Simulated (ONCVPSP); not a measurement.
**Fr ONCV: all-electron and pseudo phase curves**

```
Element                 : francium (Fr)
Generator               : ONCVPSP 4.0.1
Type                    : optimised norm-conserving Vanderbilt (ONCV)
Functional              : PBE
Relativity              : fully relativistic
Frozen core             : [Xe] 4f14 5d10
Valence charge          : 9
Reference configuration : 6s2 6p6 7s1
Partial waves           : 6s+7s: rc 2.55 bohr, ncon 4, nbas 7, qcut 5.1 1/bohr, 2 projectors; 6p: rc 2.40 bohr, ncon 4, nbas 9, qcut 2.9 1/bohr, 1 projector; d scattering state at 0.45 Ha: rc 2.35 bohr, ncon 4, nbas 8, qcut 3.9 1/bohr, 2 projectors, debl 2.5 Ha; f scattering state at 0.33 Ha: rc 2.15 bohr, ncon 4, nbas 7, qcut 5.8 1/bohr, 2 projectors, debl 3.8 Ha
Local potential         : polynomial inside 1.85 bohr (lpopt 5, dvloc0 4 Ha)
Core correction         : polynomial model core, fcfact 0.5
```

Open shells are filled in proportion to 2j + 1.

The phase is arctan(r·R′/R) of the radial function R(r), unwrapped; energies in Ha, scanned from -3 to 5 Ha. A pole is an energy at which the radial function vanishes at the test radius. The pseudo phase is shifted by a multiple of π to meet the all-electron one at the reference energy, and phase errors are pseudo minus all-electron; the curves can meet again beyond the range given. Levels narrower than the energy grid can be missing from the lists of poles.

Question: For each channel, where are the poles, and over which energies does the pseudopotential scatter like the atom?

Answer:

```csv
channel,radius (bohr),reference energy (Ha),"poles, all-electron","poles, pseudo",unbroken range about the reference energy with phases within 0.05 rad,phase error 1 Ha above the reference energy (rad)
s,2.59,-0.08,"-0.74, 3.45","-0.74, 3.38",below 4.5,-0.001
p3/2,2.44,-0.40,0.57,"0.47, 3.04",below 0.8,-0.030
p1/2,2.44,-0.57,0.11,"0.08, 3.05",below 0.7,-0.026
d5/2,2.38,0.45,"-2.00, 2.22",2.21,-1.6 to 3.9,-0.002
d3/2,2.38,0.45,"-2.18, 2.09",2.07,-1.9 to 3.8,-0.004
f7/2,2.19,0.33,1.08,1.08,below 2.4,+0.005
f5/2,2.19,0.33,1.04,1.05,below 2.3,+0.005
```

Phases in the f7/2 channel:

| E (Ha) | all-electron | pseudo |
| --- | --- | --- |
| -2.98 | 1.352 | 1.352 |
| -2.54 | 1.331 | 1.331 |
| -2.10 | 1.303 | 1.304 |
| -1.66 | 1.264 | 1.265 |
| -1.22 | 1.204 | 1.205 |
| -0.78 | 1.095 | 1.097 |
| -0.34 | 0.827 | 0.830 |
| 0.10 | -0.171 | -0.169 |
| 0.54 | -1.224 | -1.223 |
| 0.98 | -1.530 | -1.527 |
| 1.42 | -1.697 | -1.692 |
| 1.86 | -1.884 | -1.872 |
| 2.30 | -2.310 | -2.271 |
| 2.74 | -3.576 | -3.522 |
| 3.18 | -4.263 | -4.255 |
| 3.62 | -4.469 | -4.468 |
| 4.06 | -4.566 | -4.566 |
| 4.50 | -4.626 | -4.625 |
| 4.94 | -4.669 | -4.668 |

Cost: the ONCVPSP run behind this took 6.7 s (wall time) on one thread (processor not recorded).
